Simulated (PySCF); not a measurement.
Species: trans-PdBr2(CNMe)2, C4H6Br2N2Pd (singlet state).
Bonds: Pd1–Br2, Pd1–C3, Pd1–Br9, Pd1–C10, C3–N4, N4–C5, C10–N11, N11–C12. Hydrogens: H6, H7, H8 on C5; H13, H14, H15 on C12.

Computed with PySCF 2.14.0, PBE0-D3(BJ)/def2-SVP geometry optimisation, gas phase, def2 core potentials past Kr.

Give the optimised bond lengths and angles.

| bond | length (pm) |
| --- | --- |
| Pd1–Br2, Pd1–Br9 | 244.8 |
| Pd1–C3, Pd1–C10 | 195.1 |
| C3–N4, C10–N11 | 116.1 |
| N4–C5, N11–C12 | 140.5 |
| C5–H6 and 5 like bonds | 109.9 |

Bonds in one row agree within 1 pm and their mean is given. A selection of angles:
| angle | degrees |
| --- | --- |
| Br2–Pd1–C3 | 90.4 |
| Br2–Pd1–Br9 | 180.0 |
| C3–Pd1–C10 | 179.8 |
| Pd1–C3–N4 | 179.4 |
| C3–N4–C5 | 179.3 |

Pd1 (palladium bonded to 2 Br and 2 C) is square planar (angles from 89.6° to 180.0°). The 4 C–N bonds span 1.161 Å (C10–N11) to 1.405 Å (N11–C12), a spread of 0.244 Å. The 9 heavy atoms lie in one plane (0.002 Å rms).

Point group: near C2h, missed by 0.21 Å at most; the miss may be what the optimiser left on a soft mode. Not checked by PBE0-D3(BJ)/def2-SVP frequencies.

On one thread, Arm Neoverse V1 (aarch64) (shared host), this took 5.1 min wall and 1.3 GiB of memory at its peak. These figures are those of the optimisation.
